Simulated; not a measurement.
Program: an electronic-structure code.

input.yaml

```yaml
crystal:
  lattice:
    - [7.573114, 0.0, 0.0]
    - [3.786557, 6.558509, 0.0]
    - [0.0, 0.0, 18.676426]
  atoms:
    - { symbol: H, position: [0.1111111, 0.1111111, 0.0535434] }
    - { symbol: H, position: [0.4444444, 0.1111111, 0.0535434] }
    - { symbol: H, position: [0.7777778, 0.1111111, 0.0535434] }
    - { symbol: H, position: [0.1111111, 0.4444444, 0.0535434] }
    - { symbol: H, position: [0.4444444, 0.4444444, 0.0535434] }
    - { symbol: H, position: [0.7777778, 0.4444444, 0.0535434] }
    - { symbol: H, position: [0.1111111, 0.7777778, 0.0535434] }
    - { symbol: H, position: [0.4444444, 0.7777778, 0.0535434] }
    - { symbol: H, position: [0.7777778, 0.7777778, 0.0535434] }
    - { symbol: C, position: [0.1111111, 0.1111111, 0.1124412] }
    - { symbol: C, position: [0.4444444, 0.1111111, 0.1124412] }
    - { symbol: C, position: [0.7777778, 0.1111111, 0.1124412] }
    - { symbol: C, position: [0.1111111, 0.4444444, 0.1124412] }
    - { symbol: C, position: [0.4444444, 0.4444444, 0.1124412] }
    - { symbol: C, position: [0.7777778, 0.4444444, 0.1124412] }
    - { symbol: C, position: [0.1111111, 0.7777778, 0.1124412] }
    - { symbol: C, position: [0.4444444, 0.7777778, 0.1124412] }
    - { symbol: C, position: [0.7777778, 0.7777778, 0.1124412] }
    - { symbol: C, position: [-0.1111111, 0.2222222, 0.1400314] }
    - { symbol: C, position: [0.2222222, 0.2222222, 0.1400314] }
    - { symbol: C, position: [0.5555556, 0.2222222, 0.1400314] }
    - { symbol: C, position: [-0.1111111, 0.5555556, 0.1400314] }
    - { symbol: C, position: [0.2222222, 0.5555556, 0.1400314] }
    - { symbol: C, position: [0.5555556, 0.5555556, 0.1400314] }
    - { symbol: C, position: [-0.1111111, 0.8888889, 0.1400314] }
    - { symbol: C, position: [0.2222222, 0.8888889, 0.1400314] }
    - { symbol: C, position: [0.5555556, 0.8888889, 0.1400314] }
    - { symbol: C, position: [-0.1111111, 0.2222222, 0.2228018] }
    - { symbol: C, position: [0.2222222, 0.2222222, 0.2228018] }
    - { symbol: C, position: [0.5555556, 0.2222222, 0.2228018] }
    - { symbol: C, position: [-0.1111111, 0.5555556, 0.2228018] }
    - { symbol: C, position: [0.2222222, 0.5555556, 0.2228018] }
    - { symbol: C, position: [0.5555556, 0.5555556, 0.2228018] }
    - { symbol: C, position: [-0.1111111, 0.8888889, 0.2228018] }
    - { symbol: C, position: [0.2222222, 0.8888889, 0.2228018] }
    - { symbol: C, position: [0.5555556, 0.8888889, 0.2228018] }
    - { symbol: C, position: [0.0, 0.0, 0.2503919] }
    - { symbol: C, position: [0.3333333, 0.0, 0.2503919] }
    - { symbol: C, position: [0.6666667, 0.0, 0.2503919] }
    - { symbol: C, position: [0.0, 0.3333333, 0.2503919] }
    - { symbol: C, position: [0.3333333, 0.3333333, 0.2503919] }
    - { symbol: C, position: [0.6666667, 0.3333333, 0.2503919] }
    - { symbol: C, position: [0.0, 0.6666667, 0.2503919] }
    - { symbol: C, position: [0.3333333, 0.6666667, 0.2503919] }
    - { symbol: C, position: [0.6666667, 0.6666667, 0.2503919] }
    - { symbol: C, position: [0.5862408, 0.1123228, 0.4365559] }
    - { symbol: F, position: [0.7812135, -0.0334551, 0.4472378] }
    - { symbol: F, position: [0.5370445, 0.3072919, 0.4472378] }
    - { symbol: F, position: [0.4404643, 0.0631316, 0.4472378] }
basis:
  ecutwfc: 420.0
kpoints:
  mp_grid: { grid: [2, 2, 1] }
hamiltonian:
  xc: pbesol
  pseudopotentials: { kind: paw, paw: { folder: soft_1 } }
scf:
  occupations: { method: fermi_dirac, width: 0.05 }
  lower_state_search: "off"
  max_iter: 54
md:
  timestep: 0.5
  n_steps: 25
  ensemble: nve
  initial_velocities: zero
  seed: 375450
  initial_site_velocities:
    - { site: 45, velocity: [0.024036, 0.0, -0.028644] }
    - { site: 46, velocity: [0.024036, 0.0, -0.028644] }
    - { site: 47, velocity: [0.024036, 0.0, -0.028644] }
    - { site: 48, velocity: [0.024036, 0.0, -0.028644] }
  constraints:
    - { sites: [0, 1, 2, 3, 4, 5, 6, 7, 8, 9, 10, 11, 12, 13, 14, 15, 16, 17, 18, 19, 20, 21, 22, 23, 24, 25, 26] }
  friction: 0.01
```

Launched with:

```bash
$ dft run input.yaml --threads 2 --pin off --max-ram 5120MiB --backend cpu --events-out ev --progress --plain --runs-dir out
```

**Question.** What happens when this is run?

**Answer.** The program refused the input.

```
Error: invalid value for `md.friction`: only applies to ensemble: nvt_langevin or npt_langevin — drop it or switch ensemble
```

The PBEsol dynamics run behind this (49 atoms in its input) lasted 0.07 s of wall time on 2 threads of AMD EPYC 7R43 (Zen 3). The host was shared, so the time is rough. The program was a development build.
